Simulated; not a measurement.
Results of a calculation; reference values are marked as such.
Task: The mean radii <r> (bohr) of the occupied orbitals of an atom or ion are listed with their occupations. Code: a radial shooting solver on a logarithmic mesh with Libxc functionals. Model: Dirac Kohn-Sham, BLYP, spin-unpolarised, spherical densities, finite nucleus; Fermi nuclear charge, rms radius of each element as measured or else 0.836 A^(1/3) + 0.57 fm.

| orbital | occ. | <r> |
|---|---|---|
| 1s1/2 | 2 | 0.01201 |
| 2s1/2 | 2 | 0.04948 |
| 2p1/2 | 2 | 0.03950 |
| 2p3/2 | 4 | 0.05089 |
| 3s1/2 | 2 | 0.1294 |
| 3p1/2 | 2 | 0.1208 |
| 3p3/2 | 4 | 0.1412 |
| 3d3/2 | 4 | 0.1211 |
| 3d5/2 | 6 | 0.1270 |
| 4s1/2 | 2 | 0.2792 |
| 4p1/2 | 2 | 0.2760 |
| 4p3/2 | 4 | 0.3148 |
| 4d3/2 | 4 | 0.3084 |
| 4d5/2 | 6 | 0.3195 |
| 4f5/2 | 6 | 0.3022 |
| 4f7/2 | 8 | 0.3075 |
| 5s1/2 | 2 | 0.5674 |
| 5p1/2 | 2 | 0.5840 |
| 5p3/2 | 4 | 0.6654 |
| 5d3/2 | 4 | 0.7269 |
| 5d5/2 | 6 | 0.7547 |
| 6s1/2 | 2 | 1.242 |
| 6p1/2 | 2 | 1.374 |
| 6p3/2 | 4 | 1.625 |
| 5f5/2 | 6 | 1.051 |
| 5f7/2 | 5 | 1.083 |

Name the element and its charge. Open shells, if any, fill j = l - 1/2 first.

Result: Z = 100, fermium, charge +3: Fm3+ in [Rn] 5f11. The 1s radius gives Z: for a bare nucleus <r> = (2 gamma + 1)/(2Z) with gamma = sqrt(1 - (Z/c)^2), 0.01184 bohr for Z = 100, and screening makes it slightly larger (0.01201 here). The occupations add up to 97, and the charge is Z minus that.

Time and hardware: the run behind this took 0.19 s on one thread of AMD EPYC 7R43. The host was shared, so the time is rough.
